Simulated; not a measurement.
Values are calculated unless marked as measured or tabulated.
All-electron atom: Es61+ in [Kr] 4d2. Level of theory: scalar-relativistic Kohn-Sham, SCAN, spin-polarised, spherical densities, finite nucleus; open shells are filled with parallel spins first (spin-orbit coupling, left out, can overturn this in heavy ions); meta-GGA in the generalised Kohn-Sham scheme; Fermi nuclear charge, rms radius 5.85 fm (estimated from 0.836 A^(1/3) + 0.57 fm) (a radial shooting solver on a logarithmic mesh with Libxc functionals).

Radial electron density D(r) = 4 pi r^2 rho(r):

```
   r/bohr * D(r) (the largest magnitude, 197, reaches the edge; | marks zero)
0.0005785 |    *
0.0006522 |    *
0.0007413 |     *
0.0008425 |      *
0.0009499 |        *
  0.00108 |         *
 0.001227 |           *
 0.001384 |            *
 0.001572 |              *
 0.001787 |                 *
 0.002015 |                   *
  0.00229 |                     *
 0.002603 |                        *
 0.002935 |                           *
 0.003336 |                             *
 0.003791 |                                *
 0.004274 |                                  *
 0.004858 |                                     *
 0.005521 |                                      *
 0.006225 |                                       *
 0.007075 |                                        *
 0.008042 |                                        *
 0.009067 |                                       *
  0.01031 |                                      *
  0.01171 |                                     *
  0.01321 |                                   *
  0.01501 |                                   *
  0.01706 |                                   *
  0.01923 |                                     *
  0.02186 |                                        *
  0.02484 |                                            *
  0.02801 |                                                *
  0.03184 |                                                    *
  0.03618 |                                                      *
   0.0408 |                                                     *
  0.04637 |                                                  *
   0.0527 |                                              *
  0.05942 |                                          *
  0.06753 |                                        *
  0.07676 |                                         *
  0.08654 |                                             *
  0.09836 |                                                *
   0.1118 |                                                 *
    0.126 |                                             *
   0.1433 |                                    *
   0.1628 |                          *
   0.1836 |                    *
   0.2086 |                 *
   0.2371 |                *
   0.2674 |               *
   0.3039 |            *
   0.3454 |        *
   0.3894 |    *
   0.4426 | *
    0.503 |*
   0.5672 *
   0.6446 *
   0.7326 *
    0.826 *
```

D(r) has 3 maxima, at r = 0.00736, 0.0374, 0.107 bohr, and minima at 0.0153, 0.0681 bohr, inside which lie 1.81, 10.69 electrons.

Time and hardware: the calculation behind this took 0.26 s of wall time on one thread (processor not recorded).
